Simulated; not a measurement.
Results of a calculation; reference values are marked as such.
Ta37+, configuration [Ar] 3d10 4s1 4p6 5p1 (not the ground configuration).

Level of theory: scalar-relativistic Kohn-Sham, XLYP, spin-polarised, spherical densities, point nucleus; open shells are filled with parallel spins first (spin-orbit coupling, left out, can overturn this in heavy ions) (a radial shooting solver on a logarithmic mesh with Libxc functionals).

Energy parts (eV):
| part | energy |
|---|---|
| total | -401777.43 |
| kinetic | 443730.91 |
| electron-nucleus | -929282.20 |
| Hartree | 90650.44 |
| exchange-correlation | -6876.57 |

Orbitals (lengths in bohr, moments of r in powers of bohr; <r^-3> diverges for s and p1/2; r(90%) holds 90 % of the orbital's charge):
orbital,occ.,eigenvalue (eV),<r>,<r^2>,r(90%),<r^-3>
1s up,1,-69020.94,0.01866,0.0004785,0.0339,-
1s down,1,-69019.46,0.01866,0.0004785,0.0339,-
2s up,1,-13213.78,0.07888,0.007360,0.122,-
2s down,1,-13212.86,0.07888,0.007360,0.122,-
2p up,3,-11782.87,0.07050,0.006070,0.115,18770
2p down,3,-11781.84,0.07050,0.006070,0.115,18770
3s up,1,-4231.234,0.2024,0.04678,0.296,-
3s down,1,-4229.939,0.2024,0.04676,0.296,-
3p up,3,-3804.628,0.2018,0.04713,0.301,4291
3p down,3,-3803.259,0.2018,0.04710,0.301,4292
3d up,5,-3319.656,0.1820,0.03865,0.281,556.9
3d down,5,-3318.378,0.1820,0.03863,0.281,557.1
4s up,1,-1927.972,0.4110,0.1898,0.581,-
4s down,0,-1923.022,0.4110,0.1898,0.581,-
4p up,3,-1769.318,0.4226,0.2019,0.603,1362
4p down,3,-1764.413,0.4226,0.2019,0.603,1362
5p up,1,-1024.697,0.7305,0.5983,1.02,587.0
5p down,0,-1020.549,0.7317,0.6003,1.02,585.8

The highest occupied level is 5p up at -1024.7 eV. The configuration is held as typed, so some empty levels lie below it. Spin moment in Bohr magnetons: 2. The density falls to 0.001 e/bohr^3 at r = 1.41 bohr. Summed over all electrons, <r^2> = 2.814 bohr^2, which gives a Langevin (diamagnetic) susceptibility term of -2.23 x 10^-6 cm^3/mol.

Run time: the calculation behind this took 0.19 s of wall time on one thread (processor not recorded).
